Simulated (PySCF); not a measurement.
```xyz
6

C     -0.4948    -0.4938    -0.2860
C      0.3129     0.4892     0.2432
S      1.9370     0.2983     0.5434
H     -1.5455    -0.2894    -0.4517
H     -0.1149    -1.4742    -0.5456
H     -0.0948     1.4700     0.4967
```

Charge 1, multiplicity 3.

Task: Give the Mulliken and meta-Löwdin atomic charges from B3LYP-D3(BJ)/def2-TZVP (PySCF 2.14.0).

Result: 
```json
[
 {"atom": "C1", "Mulliken (e)": "-0.12", "meta-Löwdin (e)": "-0.05"},
 {"atom": "C2", "Mulliken (e)": "-0.02", "meta-Löwdin (e)": "-0.17"},
 {"atom": "S3", "Mulliken (e)": "0.47", "meta-Löwdin (e)": "0.63"},
 {"atom": "H4", "Mulliken (e)": "0.22", "meta-Löwdin (e)": "0.20"},
 {"atom": "H5", "Mulliken (e)": "0.21", "meta-Löwdin (e)": "0.18"},
 {"atom": "H6", "Mulliken (e)": "0.23", "meta-Löwdin (e)": "0.21"}
]
```
